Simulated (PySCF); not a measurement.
## Spinor energies of No⁷³⁺ (nobelium, charge +73)

Start: [Ar] 3d10 4s1; 4s1/2 filled at m_j = +1/2. Calculated with PySCF 2.14 in an uncontracted even-tempered set (15 s from 16 bohr⁻², ratio 2.8; 14 p from 20 bohr⁻², ratio 2.8; 8 d from 36 bohr⁻², ratio 2.8; 4 f from 77 bohr⁻², ratio 3): generalised Hartree-Fock with the X2C-1e Hamiltonian and a Gaussian nucleus; one run each with spin-orbit coupling (SO) switched off, then screened by Boettger's factors.

```csv
spinor shell,electrons,"ε, spin-free (eV)","ε, screened SO (eV)",weight of nominal j (screened SO),"rms radius, screened SO (bohr)"
1s1/2,2,-155440.9,-155293.8,1.000,0.0129
2s1/2,2,-34523.0,-34478.5,1.000,0.0524
2p1/2,2,-28619.7,-33542.2,1.000,0.0434
3s1/2,2,-12525.8,-12513.5,1.000,0.133
3p1/2,2,-10884.7,-12104.4,1.000,0.125
3p3/2,4,-10884.7,-10477.5,1.000,0.144
3d3/2,4,-9698.3,-9885.6,1.000,0.124
3d5/2,6,-9698.3,-9571.7,1.000,0.129
4s1/2,1,-6180.2,-6177.4,1.000,0.271
```

**Question.** Where does 2p3/2 lie, and what is the 2p spin-orbit splitting (screened SO)?

**Answer.** At -27031.0 eV, 6511.1 eV above 2p1/2.

| quantity | spin-free | screened SO |
| --- | --- | --- |
| E (hartree) | -31367.50753 | -31537.04013 |
| M_J | 1/2 | 1/2 |
| ⟨J²⟩ | 0.750 | 0.750 |
| ⟨L²⟩ | 0.000 | 0.284 |
| ⟨S²⟩ | 0.750 | 1.034 |

Each row is a mean over spinors that exchange with the open shell spreads, by up to 10.482 eV (1s1/2).

Breit and QED terms are absent; they matter most for the inner s and p1/2 levels.

Densities and radii are taken from the X2C orbitals without a picture-change correction, which distorts them close to the nucleus.

Without spin-orbit coupling the j labels of p, d and f shells carry no meaning; the spin-free column gives the mean over the occupied spinors of each nl shell.
